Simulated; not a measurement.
The numbers below are computed, except where a source is named.
All-electron atom: Mc in [Rn] 5f14 6d10 7s2 7p3 (a chosen configuration; the ground configuration is not known).

Code: a radial shooting solver on a logarithmic mesh with Libxc functionals. Model: scalar-relativistic Kohn-Sham, r2SCAN, spin-polarised, spherical densities, finite nucleus; open shells are filled with parallel spins first (spin-orbit coupling, left out, can overturn this in heavy ions); meta-GGA in the generalised Kohn-Sham scheme; Fermi nuclear charge, rms radius 6.1 fm (estimated from 0.836 A^(1/3) + 0.57 fm); hard spherical wall at 8 bohr.

Energy parts (eV):
total: -1372359.04
kinetic: 1862592.60
electron-nucleus: -3698600.40
Hartree: 483178.02
exchange-correlation: -19529.26

Orbitals (lengths in bohr, moments of r in powers of bohr; r(max) is where P^2 peaks):
orbital  occ.  eigenvalue (eV)      <r^2>    r(max)
1s up       1        -207055.9  0.0001275  0.004875
1s down     1        -207055.9  0.0001275  0.004875
2s up       1        -42784.55   0.001846   0.03245
2s down     1        -42784.54   0.001846   0.03245
2p up       3        -31479.57   0.001989   0.03069
2p down     3        -31479.55   0.001989   0.03069
3s up       1        -11569.39    0.01209   0.09454
3s down     1        -11569.38    0.01209   0.09454
3p up       3        -8560.020    0.01490    0.1041
3p down     3        -8560.009    0.01490    0.1041
3d up       5        -6832.704    0.01283   0.08667
3d down     5        -6832.694    0.01283   0.08667
4s up       1        -3364.962    0.05394    0.2100
4s down     1        -3364.941    0.05394    0.2100
4p up       3        -2391.243    0.06960    0.2374
4p down     3        -2391.224    0.06960    0.2374
4d up       5        -1732.299    0.07531    0.2405
4d down     5        -1732.279    0.07531    0.2405
4f up       7        -1135.486    0.06768    0.2025
4f down     7        -1135.466    0.06768    0.2025
5s up       1        -901.5898     0.2073    0.4181
5s down     1        -901.5312     0.2073    0.4181
5p up       3        -577.7075     0.2813    0.4821
5p down     3        -577.6650     0.2813    0.4821
5d up       5        -334.5909     0.3577    0.5288
5d down     5        -334.5417     0.3577    0.5288
6s up       1        -178.2505     0.8324    0.8191
6s down     1        -178.1069     0.8332    0.8191
5f up       7        -113.0988     0.4975    0.5761
5f down     7        -113.0274     0.4974    0.5761
6p up       3         -87.2525      1.304    0.9950
6p down     3         -87.2185      1.304    0.9956
6d up       5         -21.9914      2.522     1.252
6d down     5         -21.7024      2.420     1.250
7s up       1         -19.2565      4.958     1.828
7s down     1         -17.7348      4.561     1.793
7p up       3          -4.9296      11.08     2.654
7p down     0          -2.0321      11.45     2.588
7d up       0           3.4101      22.02     4.426
7d down     0           4.8015      24.96     4.946
6f up       0           7.3097      23.36     4.826
6f down     0           8.0159      26.74     5.263

The highest occupied level is 7p up at -4.930 eV. The spin density at the nucleus is -363.9 e/bohr^3 (1s -7.6, 2s 4.8, 3s 3.5, 4s 1.5, 5s 3.4, 6s 9.5, 7s -379.1). The density falls to 0.001 e/bohr^3 at r = 4.86 bohr. Summed over all electrons, <r^2> = 92.09 bohr^2, which gives a Langevin (diamagnetic) susceptibility term of -72.9 x 10^-6 cm^3/mol.

Cost: the calculation behind this took 0.36 s on one thread (processor not recorded).
